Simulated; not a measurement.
Reactions of H5NO3Si, SMILES `N[Si](O)(O)O`.

Calculated with an electronic-structure code (gas phase, PBE0-D4/def2-TZVP geometries, no zero-point term in ΔE). CCSD(T)/CBS is the MP2 limit (def2-TZVPP, def2-QZVPP) plus CCSD(T) − MP2 in def2-TZVPP, frozen cores. This one scheme is used for every species. Functionals use def2-TZVPP. One conformer a species, not always the lowest.

| reaction | PBE0-D4 (eV) | MP2/CBS(def2) (eV) | CCSD/CBS(def2) (eV) | CCSD(T)/CBS(def2) (eV) |
| --- | --- | --- | --- | --- |
| `N[Si](O)(O)O` + `[OH][Al]([F])[Cl]` → `O[Si](O)(O)[O][Al]([F])[Cl]` + NH₃ | -0.69 | -0.71 | -0.75 | -0.74 |
| `N[Si](O)(O)O` + `O[SiH2]F` → `O[Si](O)(O)O[SiH2]F` + NH₃ | -0.63 | -0.66 | -0.69 | -0.68 |
| `N[Si](O)(O)O` + `CCS` → `CCS[Si](O)(O)O` + NH₃ | -0.01 | 0.01 | 0.10 | 0.05 |
| `N[Si](O)(O)O` + CH₃OH → `CO[Si](O)(O)O` + NH₃ | -0.39 | -0.43 | -0.43 | -0.43 |

Largest T1 diagnostic: 0.012, for `O[Si](O)(O)O[SiH2]F`.

Wall-clock times of runs on species here: PBE0-D4/def2-TZVP vibrational analysis (8 runs), 7.5 s to 3.2 min each. They ran on 2 to 4 threads of various AMD EPYC, Arm Neoverse and Intel Xeon processors (where recorded), plus one NVIDIA H100 GPU for one of the runs. Some shared hosts and GPUs; development build.
